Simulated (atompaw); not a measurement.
# Logarithmic derivatives: Tc, PAW (atompaw)

```json
{
  "Element": "Tc",
  "Generator": "atompaw 4.2.0.5",
  "Type": "PAW",
  "Functional": "PBEsol",
  "Relativity": "scalar-relativistic",
  "Frozen core": "[Ar] 3d10",
  "Valence charge": "15",
  "Reference configuration": "4s2 4p6 4d5 5s0 5p0 (charge +2)",
  "Partial waves": "4s (bound): rc 1.35 bohr; 5s (bound, empty): rc 1.75 bohr; 4p (bound): rc 1.60 bohr; 5p (bound, empty): rc 2.10 bohr; 4d (bound): rc 2.10 bohr; 4d channel at 1.35 Ry: rc 2.10 bohr; 4f channel at 0.05 Ry: rc 2.10 bohr",
  "Local potential": "troulliermartins scheme with l = 4 at 1 Ry, radius 1.60 bohr",
  "Core correction": "smooth core density matched at 1.30 bohr",
  "Augmentation charge": "gaussian compensation charge, radius 1.65 bohr; PAW radius 2.10 bohr; waves and projectors: modrrkj vanderbiltortho"
}
```

The phase is arctan(r·u′/u) with u = r·R(r), unwrapped; energies in Ry, scanned from -9 to 5 Ry. A pole is an energy at which the radial function vanishes at the test radius. The pseudo phase is shifted by a multiple of π to meet the all-electron one at the reference energy, and phase errors are pseudo minus all-electron; the curves can meet again beyond the range given. Levels narrower than the energy grid can be missing from the lists of poles.

For each channel, where are the poles, and over which energies does the pseudopotential scatter like the atom?

| channel | radius (bohr) | reference energy (Ry) | poles, all-electron | poles, pseudo | unbroken range about the reference energy with phases within 0.05 rad | phase error 1 Ry above the reference energy (rad) |
| --- | --- | --- | --- | --- | --- | --- |
| s | 2.10 | -1.35 | -6.39, 4.68 | -6.39, 4.50 | the whole range | -0.001 |
| p | 2.10 | -0.95 | -4.16 | -4.16 | below 1.2 | -0.003 |
| d | 2.10 | -1.65 | -0.62 | -0.90 | -1.7 to -1.4 | -0.074 |
| f | 2.10 | 0.05 | 3.10 | 0.59 | below 0.0 | -2.842 |

Phases in the d channel:

| E (Ry) | all-electron | pseudo |
| --- | --- | --- |
| -9.00 | 1.395 | 1.396 |
| -8.76 | 1.392 | 1.393 |
| -8.52 | 1.389 | 1.390 |
| -8.28 | 1.386 | 1.387 |
| -8.04 | 1.382 | 1.383 |
| -7.80 | 1.378 | 1.379 |
| -7.56 | 1.374 | 1.375 |
| -7.32 | 1.370 | 1.371 |
| -7.08 | 1.365 | 1.367 |
| -6.84 | 1.360 | 1.362 |
| -6.60 | 1.355 | 1.357 |
| -6.36 | 1.349 | 1.351 |
| -6.12 | 1.343 | 1.345 |
| -5.88 | 1.336 | 1.338 |
| -5.64 | 1.328 | 1.331 |
| -5.40 | 1.319 | 1.323 |
| -5.16 | 1.310 | 1.314 |
| -4.92 | 1.299 | 1.304 |
| -4.68 | 1.286 | 1.292 |
| -4.44 | 1.272 | 1.279 |
| -4.20 | 1.254 | 1.263 |
| -3.96 | 1.234 | 1.244 |
| -3.72 | 1.208 | 1.222 |
| -3.48 | 1.176 | 1.194 |
| -3.24 | 1.133 | 1.157 |
| -3.00 | 1.073 | 1.107 |
| -2.76 | 0.983 | 1.033 |
| -2.52 | 0.835 | 0.913 |
| -2.28 | 0.557 | 0.688 |
| -2.04 | 0.020 | 0.204 |
| -1.80 | -0.663 | -0.587 |
| -1.56 | -1.093 | -1.120 |
| -1.32 | -1.312 | -1.369 |
| -1.08 | -1.437 | -1.503 |
| -0.84 | -1.517 | -1.588 |
| -0.60 | -1.575 | -1.650 |
| -0.36 | -1.619 | -1.700 |
| -0.12 | -1.657 | -1.744 |
| 0.12 | -1.689 | -1.786 |
| 0.36 | -1.719 | -1.829 |
| 0.60 | -1.748 | -1.875 |
| 0.84 | -1.777 | -1.928 |
| 1.08 | -1.808 | -1.990 |
| 1.32 | -1.841 | -2.069 |
| 1.56 | -1.879 | -2.172 |
| 1.80 | -1.922 | -2.314 |
| 2.04 | -1.974 | -2.516 |
| 2.28 | -2.040 | -2.800 |
| 2.52 | -2.124 | -3.161 |
| 2.76 | -2.239 | -3.527 |
| 3.00 | -2.398 | -3.822 |
| 3.24 | -2.626 | -4.031 |
| 3.48 | -2.936 | -4.176 |
| 3.72 | -3.300 | -4.280 |
| 3.96 | -3.639 | -4.356 |
| 4.20 | -3.898 | -4.415 |
| 4.44 | -4.080 | -4.461 |
| 4.68 | -4.209 | -4.498 |
| 4.92 | -4.302 | -4.529 |

The atompaw run behind this needed 1.4 s of wall time on one thread (processor not recorded).
